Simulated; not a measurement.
Gas-phase electronic energies from the program, PBE0-D4/def2-TZVP geometries. CCSD(T)/CBS is the MP2 limit (def2-TZVPP, def2-QZVPP) plus CCSD(T) − MP2 in def2-TZVPP, frozen cores. This one scheme is used for every species. Functionals use def2-TZVPP. For Ge outer-core shells are correlated without core-valence functions, which leaves a few kJ/mol of doubt a bond. Scalar relativity is left out up to krypton. Each species was taken in one conformer, which may not be the lowest.

`N=[C](O)[GeH2][NH2]` + H₂O → `N=[C](O)[GeH2][OH]` + NH₃  (formal hydrolysis of a Ge–N bond)

`N=[C](O)[GeH2][NH2]`:

Cartesian coordinates in Å:
```
N 0.672 -1.740 -1.208
C 0.199 -1.086 -0.237
O 0.282 -1.591 1.008
Ge -0.695 0.690 -0.270
N 0.029 1.920 0.881
H 0.553 -1.250 -2.089
H 0.731 -2.448 0.930
H -2.169 0.510 0.116
H -0.524 1.210 -1.705
H 1.008 2.110 0.718
H -0.088 1.675 1.856
```

H₂O:

Z-matrix (Å, degrees):
```
O
H 1 0.960
H 1 0.960 2 105.1
```

`N=[C](O)[GeH2][OH]`:

Cartesian coordinates in Å:
```
N -1.304 -0.450 1.394
C -0.263 -0.542 0.684
O 0.782 -1.269 1.112
Ge 0.037 0.286 -1.090
O 1.565 1.192 -1.125
H -2.012 0.134 0.959
H 0.535 -1.633 1.977
H 0.180 -0.760 -2.198
H -1.167 1.225 -1.311
H 1.646 1.816 -0.401
```

NH₃:

Cartesian coordinates in Å:
```
N 0.059 -0.240 -0.135
H 0.668 0.514 -0.426
H -0.892 0.063 -0.306
H 0.164 -0.338 0.867
```

```
  level  ΔE (kJ/mol)
ωB97M-V        -19.3
   PBE0        -18.6
```

(1) What does CCSD(T)/CBS give? (Best estimate.)

Largest T1 diagnostic among the species: 0.013.

Results:

(1) Computed: -15.3 kJ/mol. The listed levels differ from it by -4.0, -3.3 kJ/mol.

In def2-TZVPP, CCSD(T) changes the Hartree–Fock value by +6.5 kJ/mol (the triples alone add +0.2 kJ/mol) and MP2 changes it by +7.4 kJ/mol.

CCSD(T)/CBS has its own doubt, a few kJ/mol and more with outer-core shells, so smaller differences from it don't rank the levels.

Wall times of runs on species here (3 to 11 atoms): B97M-V/def2-TZVPP single point (2 runs), 0.55 to 1.2 s each on 2 threads; PBE0-D4/def2-TZVP vibrational analysis (2 runs), 0.8 to 7.5 s each on 2 threads; PBE0-D4/def2-TZVP relaxation (4 runs), 0.8 to 34 s each on 2 to 4 threads; CCSD(T)/def2-TZVPP single point (4 runs), 0.3 s to 3.8 min each on 2 to 4 threads. They ran on AMD EPYC 7R13 or Arm Neoverse V2 (where recorded). Some hosts were shared with other jobs. The program was a development build.
